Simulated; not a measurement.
`[SH][GeH2][CH](Cl)Cl`, charge 0, multiplicity 1.

Problem. Give a relaxed structure at PBE0-D4/def2-TZVP (the Gaussian-basis code of the program). (An estimate is asked.)

Solution. Computed: 
Z-matrix (Å, degrees):
```
Ge
C 1 1.987
S 1 2.205 2 109.3
H 1 1.537 2 106.9 3 -121.3
H 1 1.533 2 109.1 3 116.7
Cl 2 1.766 1 111.0 3 -63.1
Cl 2 1.775 1 109.3 3 60.7
H 2 1.088 1 111.3 3 177.9
H 3 1.344 1 93.5 2 -63.6
```
This is one stationary point; other conformers may exist.

Wall-clock time of a run on this molecule (9 atoms): PBE0-D4/def2-TZVP relaxation, 60 s. It ran on 4 threads of Arm Neoverse V1. The host was shared with other jobs. The program was a development build.
